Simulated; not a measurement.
The numbers below are computed, except where a source is named.
Species: Cm2+. Configuration: [Rn] 5f8.

Code: a radial shooting solver on a logarithmic mesh with Libxc functionals. Model: scalar-relativistic Kohn-Sham, XLYP, spin-polarised, spherical densities, finite nucleus; open shells are filled with parallel spins first (spin-orbit coupling, left out, can overturn this in heavy ions); Fermi nuclear charge, rms radius 5.8153 fm.

Energy parts (Ry):
| part | energy |
|---|---|
| total | -62403.2188 |
| kinetic | 74674.1811 |
| electron-nucleus | -159051.8064 |
| Hartree | 22999.4513 |
| exchange-correlation | -1025.0448 |

Orbitals (lengths in bohr, moments of r in powers of bohr; <r^-3> diverges for s and p1/2):
orbital  occ.  eigenvalue (Ry)  <r^-3>      <r>       <r^4>
1s up       1        -9461.375       -  0.01280   1.557e-07
1s down     1        -9461.375       -  0.01280   1.557e-07
2s up       1        -1799.374       -  0.05371  0.00002086
2s down     1        -1799.373       -  0.05371  0.00002086
2p up       3        -1472.722   57060  0.05064  0.00001984
2p down     3        -1472.721   57060  0.05064  0.00001984
3s up       1        -461.2207       -   0.1387   0.0007339
3s down     1        -461.1714       -   0.1387   0.0007338
3p up       3        -371.4274   14070   0.1439   0.0009042
3p down     3        -371.3754   14080   0.1439   0.0009041
3d up       5        -298.3386    1502   0.1312   0.0007022
3d down     5        -298.2980    1502   0.1312   0.0007021
4s up       1        -121.0687       -   0.2989     0.01450
4s down     1        -121.0369       -   0.2989     0.01450
4p up       3        -91.77355    3786   0.3238     0.02056
4p down     3        -91.74728    3784   0.3238     0.02056
4d up       5        -63.98430   371.5   0.3351     0.02551
4d down     5        -63.95517   371.3   0.3351     0.02548
4f up       7        -35.18280   84.54   0.3275     0.02744
4f down     7        -35.13581   84.53   0.3275     0.02735
5s up       1        -28.12616       -   0.6141      0.2482
5s down     1        -27.97052       -   0.6128      0.2461
5p up       3        -18.89411   936.6   0.6937      0.4151
5p down     3        -18.69181   944.6   0.6918      0.4111
5d up       5         -9.63393   75.99   0.8075      0.8263
5d down     5         -9.39191   76.76   0.8055      0.8218
5f up       7         -1.31601   8.142    1.257       8.639
5f down     1         -1.08485   7.788    1.316       12.04
6s up       1         -4.95578       -    1.352       6.018
6s down     1         -4.73083       -    1.365       6.289
6p up       3         -2.78485   144.9    1.692       15.66
6p down     3         -2.62074   136.9    1.725       17.13
6d up       0         -1.00195   5.078    2.725       121.1
6d down     0         -0.93909   4.332    2.853       145.4
7s up       0         -1.13884       -    3.382       229.6
7s down     0         -1.10578       -    3.448       247.0

The highest occupied level is 5f down at -14.760 eV. The configuration is held as typed, so some empty levels lie below it. The density falls to 0.001 e/bohr^3 at r = 3.67 bohr. Spin moment in Bohr magnetons: 6. For comparison, the ionisation energy in NIST's Atomic Spectra Database is 20.1 eV (semi-empirical). In exact Kohn-Sham theory the highest level is minus the ionisation energy, but local and semilocal functionals leave it too shallow, through self-interaction and a potential that decays too fast; potentials with the right tail come closer.

Timing: the run behind this took 0.37 s on one thread (processor not recorded).
